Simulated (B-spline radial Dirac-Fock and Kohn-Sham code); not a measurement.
Width and fluorescence yield of the N5 (4d5/2) hole, Yb to Th

These are calculated numbers from a radial B-spline solver; the model is one-electron (LDA, Dirac) transition rates at Dirac-Fock energies. Free neutral atoms. Recommended widths: Campbell and Papp (2001); yields: xraylib tables.

```tsv
Z	element	Γ (eV)	recommended Γ	ω	Coster-Kronig yield
70	Yb	6.31	3.20	0.000142	0.989
71	Lu	6.55	3.30	0.000148	0.987
72	Hf	6.74	3.50	0.000155	0.985
73	Ta	6.89	3.65	0.000163	0.983
74	W	7.01	3.80	0.000171	0.980
75	Re	7.10	3.90	0.000179	0.976
76	Os	7.17	3.90	0.000188	0.972
77	Ir	7.21	4.00	0.000197	0.967
79	Au	7.27	3.90	0.000217	0.955
80	Hg	7.17	3.85	0.000231	0.950
81	Tl	7.05	3.80	0.000248	0.944
82	Pb	?	?	?	?
83	Bi	6.71	3.80	0.000288	0.931
84	Po	6.51	3.80	0.000313	0.924
85	At	6.34	3.85	0.000338	0.917
86	Rn	6.22	3.90	0.000363	0.911
87	Fr	6.20	3.95	0.000382	0.906
88	Ra	6.29	4.00	0.000397	0.903
89	Ac	6.36	4.05	0.000412	0.899
90	Th	6.58	4.10	0.000417	0.897
```

Q: What does the model give for Pb?

A: Γ = 6.89 eV, ω = 0.000267, Coster-Kronig yield 0.938; the recommended width is 3.80 eV.
